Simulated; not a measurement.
Reactions of CH6AlNO2, SMILES `N[CH2][Al]([OH])[OH]`.

Calculated with an electronic-structure code (gas phase, PBE0-D4/def2-TZVP geometries, no zero-point term in ΔE). CCSD(T)/CBS adds triple-zeta CCSD(T) − MP2 to the extrapolated MP2 energy (def2 sets, frozen cores). This one scheme is used for every species. DFT in def2-TZVPP. For Ge outer-core shells are correlated without core-valence functions, which leaves a few kJ/mol of doubt a bond. Scalar relativity is left out up to krypton. Each species was taken in one conformer, which may not be the lowest.

| reaction | CCSD(T)/CBS(def2) (kJ/mol) |
| --- | --- |
| `N[CH2][Al]([OH])[OH]` + `C#CF` → `C#[C][Al]([OH])[OH]` + `NCF` | ? |
| `N[CH2][Al]([OH])[OH]` + `[F][Zn-]1[O]C(C(F)(F)F)=CC(C(F)(F)F)=[O+]1` → `[OH][Al-]1([OH])[O]C(C(F)(F)F)=CC(C(F)(F)F)=[O+]1` + `N[CH2][Zn][F]` | -116 |
| `N[CH2][Al]([OH])[OH]` + H₂O → `[OH][Al]([OH])[OH]` + CH₃NH₂ | -153 |
| `N[CH2][Al]([OH])[OH]` + `[SiH3][O][GeH3]` → `[OH][Al]([OH])[O][SiH3]` + `N[CH2][GeH3]` | ? |
| `N[CH2][Al]([OH])[OH]` + `CBC` → `CB(C)CN` + `[OH][AlH][OH]` | -26 |
| `N[CH2][Al]([OH])[OH]` + `[F][ZnH]` → `N[CH2][Zn][F]` + `[OH][AlH][OH]` | 11 |
| `N[CH2][Al]([OH])[OH]` + `CC(C)F` → `C[CH](C)[Al]([OH])[OH]` + `NCF` | -16 |

(1) Fill in the missing values. (An estimate is asked.)

Largest T1 diagnostic: 0.018, for `[F][ZnH]`.

## Answers

(1) The calculation gave: `N[CH2][Al]([OH])[OH]` + `C#CF` → `C#[C][Al]([OH])[OH]` + `NCF`: -186.4 kJ/mol; `N[CH2][Al]([OH])[OH]` + `[SiH3][O][GeH3]` → `[OH][Al]([OH])[O][SiH3]` + `N[CH2][GeH3]`: -121.6 kJ/mol.

Wall times of runs on species here (3 to 19 atoms): PBE0-D4/def2-TZVPP single point (19 runs), 0.2 to 14 s each on 2 to 11 threads, plus one NVIDIA H100 GPU for 3 of the runs; PBE0-D4/def2-TZVP vibrational analysis (14 runs), 0.8 s to 3.2 min each on 2 to 11 threads, plus one NVIDIA H100 GPU for one of the runs. They ran on various AMD EPYC, Arm Neoverse and Intel Xeon processors (where recorded). Some hosts and some GPUs were shared with other jobs. The program was a development build.
